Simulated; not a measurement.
`C[Si](F)(F)[SiH3]` + `O=C[SeH]` → `C[Si](F)(F)C=O` + `[SiH3][SeH]`  (redistribution)

Isolated molecules relaxed with PBE0-D4/def2-TZVP; ΔE leaves out vibrations. CBS: MP2 limit from def2 TZ/QZ plus the TZ coupled-cluster correction, frozen cores. Functionals use def2-TZVPP. B3LYP here is the variant with VWN-RPA as its local correlation; programs differ in this. For Se outer-core shells are correlated without core-valence functions, which leaves a few kJ/mol of doubt a bond. Scalar relativity is left out up to krypton. Each species was taken in one conformer, which may not be the lowest.

```json
{"level": "PBE0-D4", "ΔE (kJ/mol)": "-37.3"}
{"level": "ωB97M-V", "ΔE (kJ/mol)": "-56.4"}
{"level": "B3LYP", "ΔE (kJ/mol)": "-40.0"}
{"level": "CCSD/CBS(def2)", "ΔE (kJ/mol)": "-60.0"}
```

Question: What does CCSD(T)/CBS give? (Best estimate.)

Answer: The calculation gave: -54.7 kJ/mol. The listed levels differ from it by 17.4, -1.7, 14.7, -5.3 kJ/mol.

Largest T1 diagnostic among the species: 0.015.

From PBE to PBE0 (25 % exact exchange), in def2-TZVPP and without D4, ΔE moves by −15.2 kJ/mol. In def2-TZVPP, CCSD(T) changes the Hartree–Fock value by +21.0 kJ/mol (the triples alone add +5.3 kJ/mol) and MP2 changes it by +17.2 kJ/mol.

CCSD(T)/CBS has its own doubt, a few kJ/mol and more with outer-core shells, so smaller differences from it don't rank the levels.

Wall-clock times of runs on species here (5 to 11 atoms): PBE0-D4/def2-TZVPP single point (4 runs), 1.4 to 3.2 s each; wB97M-V/def2-TZVPP single point (4 runs), 4.6 to 12 s each; PBE0-D4/def2-TZVP relaxation (4 runs), 6.5 to 85 s each; CCSD(T)/def2-TZVPP single point (4 runs), 10 s to 4.1 min each. They ran on 2 to 4 threads of Arm Neoverse N1 or Arm Neoverse V1 (where recorded). Some hosts were shared with other jobs. The program was a development build.
